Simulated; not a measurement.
A set of 12 reactions (group exchange), with CCSD(T)/CBS values in kJ/mol:

```
                                                                          reaction      ΔE
                                              `CNB(Cl)Cl` + CH₄ → `CNB(C)Cl` + HCl    75.8
                   `C[CH2][Al]([Cl])[Cl]` + `C=C` → `C=C[CH2][Al]([Cl])[Cl]` + CH₄   -28.0
                             `C[S][Mg][F]` + `CC(N)F` → `[NH2][Mg][F]` + `CSC(C)F`    60.7
                              `O/C=C/[SiH2]Cl` + SiH₄ → `O/C=C/[SiH2][SiH3]` + HCl   102.5
       `O[SiH2]/C=C\[SiH](O)O` + `O[SiH2]F` → `O[SiH2]/C=C\[SiH](O)F` + `O[SiH2]O`    -8.0
                                                 `CCOBCl` + `BS` → `SBBCl` + `CCO`   161.1
`[GeH3][SiH2][SiH2][SiH2][GeH3]` + Cl₂ → `Cl[SiH2][GeH3]` + `Cl[SiH2][SiH2][GeH3]`  -334.9
             `[SH][Sn]([SH])([Cl])[Cl]` + `CCCC` → `[SH][SnH]([Cl])[Cl]` + `CCCCS`   115.4
                                 `CC[Si]O[SiH3]` + `CCS` → `CC[Si]C` + `[SiH3]OCS`   202.8
                                    `[SiH2]` + `C=C=C(C)Cl` → `C[SiH]` + `C=C=CCl`   -24.0
                          `P[SiH2][AlH][Cl]` + `COC` → `COC[SiH2]P` + `[AlH2][Cl]`    27.5
                     `C[SiH](O)O[SiH3]` + `[AlH3]` → `C[SiH]([AlH2])O[SiH3]` + H₂O   126.7
```

Program: an electronic-structure code. Geometries: PBE0-D4/def2-TZVP. ΔE: electronic, gas phase. CCSD(T)/CBS is the MP2 limit (def2-TZVPP, def2-QZVPP) plus CCSD(T) − MP2 in def2-TZVPP, frozen cores. This one scheme is used for every species. Double bonds are as drawn, so ΔE can hold a change between cis and trans. Functionals use def2-TZVPP. B3LYP here is the variant with VWN-RPA as its local correlation; programs differ in this. def2 core potentials past Kr. For Ge, Mg, Sn outer-core shells are correlated without core-valence functions, which leaves a few kJ/mol of doubt a bond. Scalar relativity is left out up to krypton. Each species was taken in one conformer, which may not be the lowest.

Question: Give the mean, mean absolute and largest difference (level minus CCSD(T)/CBS, kJ/mol) for: PBE0-D4, ωB97X-V, PBE, PBE0, B3LYP, HF/def2-TZVPP, MP2/def2-TZVPP, CCSD/def2-TZVPP, CCSD(T)/def2-TZVPP, HF/def2-QZVPP, MP2/def2-QZVPP, HF/CBS(def2), MP2/CBS(def2), CCSD/CBS(def2). (An estimate is asked.)

Answer: the program gave:
```json
{"level": "PBE0-D4", "mean": "-1.2", "mean absolute": "7.2", "largest": "13.7"}
{"level": "ωB97X-V", "mean": "-0.6", "mean absolute": "2.4", "largest": "-6.3"}
{"level": "PBE", "mean": "-1.8", "mean absolute": "10.0", "largest": "23.8"}
{"level": "PBE0", "mean": "-1.3", "mean absolute": "6.8", "largest": "12.0"}
{"level": "B3LYP", "mean": "1.8", "mean absolute": "4.1", "largest": "8.8"}
{"level": "HF/def2-TZVPP", "mean": "4.7", "mean absolute": "13.9", "largest": "-45.1"}
{"level": "MP2/def2-TZVPP", "mean": "0.4", "mean absolute": "6.4", "largest": "-19.8"}
{"level": "CCSD/def2-TZVPP", "mean": "0.4", "mean absolute": "2.7", "largest": "-5.9"}
{"level": "CCSD(T)/def2-TZVPP", "mean": "0.1", "mean absolute": "1.6", "largest": "-3.9"}
{"level": "HF/def2-QZVPP", "mean": "4.9", "mean absolute": "14.2", "largest": "-44.6"}
{"level": "MP2/def2-QZVPP", "mean": "0.4", "mean absolute": "6.7", "largest": "-20.3"}
{"level": "HF/CBS(def2)", "mean": "4.9", "mean absolute": "14.2", "largest": "-44.6"}
{"level": "MP2/CBS(def2)", "mean": "0.3", "mean absolute": "6.8", "largest": "-20.9"}
{"level": "CCSD/CBS(def2)", "mean": "0.2", "mean absolute": "2.0", "largest": "-7.0"}
```

The largest T1 diagnostic in the set is 0.015, for `BS` (customary mark 0.02).

CCSD(T)/CBS is a level of theory with its own doubt, and the functionals carry their triple-zeta basis error, so these figures describe this set and don't rank the functionals.

Wall times of runs on species here (2 to 17 atoms): PBE0-D4/def2-TZVPP single point (46 runs), 0.2 to 12 s each on 2 to 4 threads, plus one NVIDIA H100 GPU for 4 of the runs; CCSD(T)/def2-QZVPP single point (12 runs), 0.95 s to 3.9 min each on 2 to 4 threads, plus one NVIDIA H100 GPU for 2 of the runs; wB97X-V/def2-TZVPP single point (46 runs), 0.5 to 17 s each on 2 to 4 threads, plus one NVIDIA H100 GPU for 4 of the runs; PBE0-D4/def2-TZVP relaxation (46 runs), 0.65 s to 1.9 min each on 2 to 4 threads, plus one NVIDIA H100 GPU for 5 of the runs; CCSD(T)/def2-TZVPP single point (46 runs), 0.25 s to 18 min each on 2 to 4 threads, plus one NVIDIA H100 GPU for 6 of the runs; PBE0-D4/def2-TZVP vibrational analysis (36 runs), 0.8 s to 5 min each on 2 to 4 threads, plus one NVIDIA H100 GPU for one of the runs. They ran on various AMD EPYC, Arm Neoverse and Intel Xeon processors (where recorded). Some hosts and some GPUs were shared, and the program was a development build.
